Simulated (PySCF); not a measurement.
One of the candidates below gave these computed data.

All candidates are C6H13OP.

| technique | computed result |
| --- | --- |
| Rotational structure | rotational constants A, B, C: 2.621, 1.357, 1.114 GHz [PBE0-D3(BJ)/def2-SVP] |
| Dipole | 4.79 D [CAM-B3LYP/def2-SVPD] |
| UV, first state | lowest singlet excitation: 6.88 eV (180 nm, f = 0.013) [TDDFT CAM-B3LYP/def2-SVPD] |
| 13C NMR | chemical shifts (computed TMS as zero) by class: 39.1 (1 C), 36.6 (1 C), 31.7 (1 C), 31.0 (1 C), 17.4 (1 C), 9.4 (1 C) ppm [GIAO PBE0/pcSseg-1] |
| Polarisability | 94.2 au [CAM-B3LYP/def2-SVPD] |
| 1H NMR | chemical shifts (computed TMS as zero) by class: 7.09 (1 H), 1.91 (1 H), 1.91 (1 H), 1.59 (1 H), 1.55 (1 H), 1.46 (1 H), 1.00 (3 H), 0.97 (1 H), 0.77 (3 H) ppm [GIAO PBE0/pcSseg-1] |

The electronic properties come from PySCF, for the isolated species, density fitting. Levels stand in brackets. Geometry: PBE0-D3(BJ)/def2-SVP, one conformer, isolated molecule. Each NMR value is the plain mean over a class of atoms that symmetry, rotation or inversion makes alike.

Question: Which candidate is it?
A. `CC(C)=PCCCO`
B. `C[C@@H]1CC[P@@H](=O)[C@@H]1C`
C. `C[P@@H](=O)C1CCCC1`
D. `COCCPC1CC1`

Answer: B. It is `C[C@@H]1CC[P@@H](=O)[C@@H]1C`. Numbering: `[CH3:1][C@@H:2]1[CH2:3][CH2:4][P@@H:5](=[O:6])[C@@H:7]1[CH3:8]`. 6 carbons fall into 6 classes; from least to most shielded: ring sp3 carbon bound to phosphorus [C7] (39.1 ppm), sp3 CH carbon [C2] (36.6 ppm), ring sp3 carbon bound to phosphorus [C4] (31.7 ppm), ring CH2 carbon [C3] (31.0 ppm), methyl carbon [C1] (17.4 ppm), methyl carbon [C8] (9.4 ppm). Hydrogen classes from least to most shielded: 1 H on a phosphoryl phosphorus, P5 (7.09 ppm), 1 H on an sp3 carbon bound to phosphorus, C4 (1.91 ppm), 1 H on an sp3 CH carbon, C2 (1.91 ppm), 1 H on a ring CH2 carbon, C3 (1.59 ppm), 1 H on an sp3 carbon bound to phosphorus, C7 (1.55 ppm), 1 H on an sp3 carbon bound to phosphorus, C4 (1.46 ppm), 3 H on a methyl carbon, C1 (1.00 ppm), 1 H on a ring CH2 carbon, C3 (0.97 ppm), 3 H on a methyl carbon, C8 (0.77 ppm, a mean of values up to 0.7 ppm apart in this geometry). The optimised geometry has point group C1 and is an asymmetric top.

The others, at the same levels:
- `C[P@@H](=O)C1CCCC1` fails: its computed lowest singlet excitation is 7.21 eV (172 nm, f = 0.017) (against 6.88 eV), rotational constant A is 2.953 GHz (against 2.621 GHz) and smallest rotational constant is 1.045 GHz (against 1.114 GHz).
- `CC(C)=PCCCO` fails: its computed 13C shifts are 205.0 (1 C), 66.2 (1 C), 36.2 (1 C), 33.2 (1 C), 29.6 (1 C), 25.3 (1 C) ppm, 1H shifts are 3.67 (2 H), 2.32 (3 H), 2.28 (3 H), 1.86 (2 H), 1.61 (2 H), -1.00 (1 H) ppm and rotational constant A is 2.819 GHz (against 2.621 GHz).
- `COCCPC1CC1` fails: it has 5 carbon classes against 6; its computed 13C shifts are 72.7 (1 C), 59.3 (1 C), 26.9 (1 C), 5.8 (2 C), 4.4 (1 C) ppm, 1H shifts are 4.26 (1 H), 3.30 (2 H), 3.25 (3 H), 1.78 (2 H), 0.68 (1 H), 0.64 (2 H), 0.24 (2 H) ppm and lowest singlet excitation is 6.53 eV (190 nm, f = 0.045) (against 6.88 eV).

Each candidate is one conformer, not necessarily the lowest. The conformers computed, where there is a choice (atom-mapped SMILES and torsion angles):
- `[CH3:1][C:2]([CH3:3])=[P:4][CH2:5][CH2:6][CH2:7][OH:8]`: C2–P4–C5–C6 82°, P4–C5–C6–C7 70°, C5–C6–C7–O8 -55°, H–O8–C7–C6 -53°
- `[CH3:1][O:2][CH2:3][CH2:4][PH:5][CH:6]1[CH2:7][CH2:8]1`: C1–O2–C3–C4 -177°, O2–C3–C4–P5 59°, C3–C4–P5–C6 -179°, C4–P5–C6–C7 -94°

The conformers of `C[C@@H]1CC[P@@H](=O)[C@@H]1C` and `C[P@@H](=O)C1CCCC1` aren't listed.

Wall time of the runs with 21 atoms in the input: PBE0/pcSseg-1 NMR shielding (3 runs), 35 to 65 s each; PBE0-D3(BJ)/def2-SVP geometry optimisation (3 runs), 1.9 to 2.2 min each; TDDFT CAM-B3LYP/def2-SVPD (3 runs), 4.8 to 8.5 min each. They ran on one thread of various Arm Neoverse and Intel Xeon processors. Each time covers all that its run computed. The hosts were shared with other jobs, which can slow a run.
